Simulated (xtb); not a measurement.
The aim was a calculation of H3GeO3, charge +1, singlet, at a GFN2-xTB geometry (a state made from the parent by changing its charge) with xtb with GFN2-xTB.

Input for xtb:
```
$ xtb mol.xyz --gfn 2 --chrg 2 --uhf 0 --json

# file mol.xyz
7

O     -1.20878838    -0.88143849    -0.65246148
Ge     0.01053814     0.00178949     0.00477151
O     -0.21190247     1.64146400     0.16488531
O      1.31640198    -0.91478443     0.41904547
H     -2.04757636    -0.49179411    -0.94951731
H      0.39377429     2.30248223     0.52591790
H      2.15089263    -0.62988023     0.81915669
```

Output, abridged:

```
   ID    Z sym.   atoms
    1    8 O      1, 3, 4
    2   32 Ge     2
    3    1 H      5-7

           -------------------------------------------------
          |                Calculation Setup                |
           -------------------------------------------------

           -------------------------------------------------
          |                 G F N 2 - x T B                 |
           -------------------------------------------------

          ...................................................
          :                      SETUP                      :
          :.................................................:
          :  # basis functions                  25          :
          :  # atomic orbitals                  24          :
          :  # shells                           12          :
          :  # electrons                        23          :
          :  max. iterations                   250          :
          :  Hamiltonian                  GFN2-xTB          :
          :  restarted?                      false          :
          :  GBSA solvation                  false          :
          :  PC potential                    false          :
          :  electronic temp.          300.0000000     K    :
          :  accuracy                    1.0000000          :
          :  -> integral cutoff          0.2500000E+02      :
          :  -> integral neglect         0.1000000E-07      :
          :  -> SCF convergence          0.1000000E-05 Eh   :
          :  -> wf. convergence          0.1000000E-03 e    :
          :  Broyden damping             0.4000000          :
          :  net charge                          2          :
          :  unpaired electrons                  0          :
          ...................................................

 iter      E             dE          RMSdq      gap      omega  full diag
   1    -10.6210773 -0.106211E+02  0.252E+01    3.41       0.0  T
   2    -11.5628639 -0.941787E+00  0.199E+01   14.08       1.0  T
   3    -14.2867982 -0.272393E+01  0.882E+00    6.60       1.0  T
   4    -14.3719999 -0.852017E-01  0.887E+00    6.31       1.0  T
   5    -14.4188582 -0.468583E-01  0.604E+00    6.05       1.0  T
   6    -14.3675142  0.513440E-01  0.410E+00    5.81       1.0  T
   7    -14.4045354 -0.370212E-01  0.296E+00    5.86       1.0  T
   8    -14.3473373  0.571981E-01  0.404E+00    5.85       1.0  T
   9    -14.3622042 -0.148669E-01  0.381E+00    5.91       1.0  T
[...]
         :: total energy             -14.384800480579 Eh    ::
[...]

     #   Z          covCN         q      C6AA      α(0)
     1   8 O        1.588    -0.012    14.677     5.170
     2  32 Ge       2.362     0.536   219.865    29.744
     3   8 O        1.588    -0.044    15.108     5.245
     4   8 O        1.589    -0.009    14.646     5.165
     5   1 H        0.810     0.515     0.320     0.889
     6   1 H        0.807     0.505     0.332     0.905
     7   1 H        0.807     0.510     0.326     0.897

 Mol. C6AA /au·bohr⁶  :        762.896660
 Mol. C8AA /au·bohr⁸  :      38963.083836
 Mol. α(0) /au        :         48.014375

Wiberg/Mayer (AO) data.
largest (>0.10) Wiberg bond orders for each atom

 ---------------------------------------------------------------------------
     #   Z sym  total        # sym  WBO       # sym  WBO       # sym  WBO
 ---------------------------------------------------------------------------
     1   8 O    2.371 --     2 Ge   1.405     5 H    0.699     3 O    0.126
                             4 O    0.119
     2  32 Ge   4.260 --     4 O    1.411     1 O    1.405     3 O    1.370
     3   8 O    2.373 --     2 Ge   1.370     6 H    0.709     4 O    0.166
                             1 O    0.126
     4   8 O    2.405 --     2 Ge   1.411     7 H    0.702     3 O    0.166
                             1 O    0.119
     5   1 H    0.735 --     1 O    0.699
     6   1 H    0.745 --     3 O    0.709
     7   1 H    0.740 --     4 O    0.702
 ---------------------------------------------------------------------------

Topologies differ in total number of bonds
Writing topology from bond orders to xtbtopo.mol

molecular dipole:
                 x           y           z       tot (Debye)
 q only:        0.488       1.011       0.365
   full:        0.661       1.271       0.480       3.840
molecular quadrupole (traceless):
                xx          xy          yy          xz          yz          zz
 q only:        9.490       1.603       0.420      10.664       3.071      -9.910
  q+dip:       10.210       1.778      -0.437      10.995       3.012      -9.772
   full:        9.592       2.300      -2.198       9.489       2.477      -7.394

           -------------------------------------------------
          | TOTAL ENERGY              -14.384800480579 Eh   |
          | GRADIENT NORM               0.048223179015 Eh/α |
          | HOMO-LUMO GAP               6.008966321062 eV   |
           -------------------------------------------------

normal termination of xtb
```

Problem. Diagnose this run.

Solution. The charge was typed as 2. The run ends without an error, but with the wrong result: -14.38480 Eh against -15.24582 Eh for the correct input (540.3 kcal/mol). Signs: gap 6.01 eV in place of 5.92 eV; gradient norm 0.048 Eh/bohr in place of 0.000 Eh/bohr. Mend: --chrg 1.
```diff
-$ xtb mol.xyz --gfn 2 --chrg 2 --uhf 0 --json
+$ xtb mol.xyz --gfn 2 --chrg 1 --uhf 0 --json
```
